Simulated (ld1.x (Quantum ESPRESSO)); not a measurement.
Sm (Z = 62): excitation energies, all-electron against TM

```json
{
 "Element": "samarium (Sm)",
 "Generator": "ld1.x (Quantum ESPRESSO) 7.5",
 "Type": "norm-conserving Troullier–Martins (Kleinman–Bylander form)",
 "Functional": "LDA (PZ)",
 "Relativity": "scalar-relativistic",
 "Frozen core": "[Kr] 4d10",
 "Valence charge": "16",
 "Reference configuration": "4f6 5s2 5p6 5d0 6s2 6p0",
 "Partial waves": "5s (bound): rc 2.10 bohr; 5p (bound): rc 2.80 bohr; 5d (bound, empty): rc 3.75 bohr; 4f (bound): rc 1.25 bohr",
 "Local potential": "all-electron potential smoothed inside 1.90 bohr (lloc = -1)",
 "Core correction": "Bessel-smoothed model core inside 0.70 bohr"
}
```

Occupied shells without a wave of their own: 6s. They enter only through the test configuration that unscreens the potential, and ld1.x also counts them in the model core charge.

Energies are relative to the spin-unpolarised reference configuration 4f6 5s2 5p6 5d0 6s2 6p0; without spin polarisation the order of configurations can differ from experiment. Spin-polarised rows fill each open shell by Hund’s rule, majority spin first. Not all tests gave a result: 1 of 9 tests not solved or not reliable. The frozen-core shift is the all-electron ΔE with the core orbitals held at their reference shape minus the fully relaxed ΔE.

ld1.x takes every shell without a wave as core, so the model core holds the 6s electrons as well and exchange and correlation see them twice. This cancels in the reference configuration, but the file is broken for other ones, and its errors say nothing about a proper core correction.

```csv
valence configuration,charge,ΔE all-electron (eV),error AE − PS (meV),frozen-core shift (meV)
4f6 5s2 5p6 5d0 6s1 6p0,+1,6.151,-458,+2.7
4f6 5s2 5p6 5d0 6s0 6p0,+2,17.445,-1561,n/a
4f5 5s2 5p6 5d0 6s0 6p0,+3,41.600,-2410,+66
4f6 5s2 5p6 5d0 6s1 6p1,0,2.543,-258,+1.0
4f4 5s2 5p6 5d0 6s0 6p0,+4,83.929,-2926,+624
4f6 5s2 5p6 5d0 6s1.5 6p0,+0.5,2.455,-171,+1.2
4f6 5s2 5p6 5d0 6s2 6p0 (spin-polarised),0,-5.550,+414,+20
4f6 5s2 5p6 5d0 6s1 6p0 (spin-polarised),+1,0.250,-52,+22
```

Levels in the configuration 4f6 5s2 5p6 5d0 6s1.5 6p0:

```csv
level,all-electron (eV),pseudo (eV)
4f,-5.609,-5.787
5s,-46.361,-46.518
5p,-26.286,-26.437
6s,-6.128,-6.575
```

These tests converged, but a pseudo level misses the all-electron one widely, so the file describes the atom poorly there or has found another state: 4f5 5s2 5p6 5d0 6s0 6p0: empty 6s by 2.7 eV (a node warning on the way); 4f4 5s2 5p6 5d0 6s0 6p0: empty 6s by 4.7 eV (a node warning on the way).

Time and hardware: the run behind this took 8.2 s on one thread (processor not recorded).
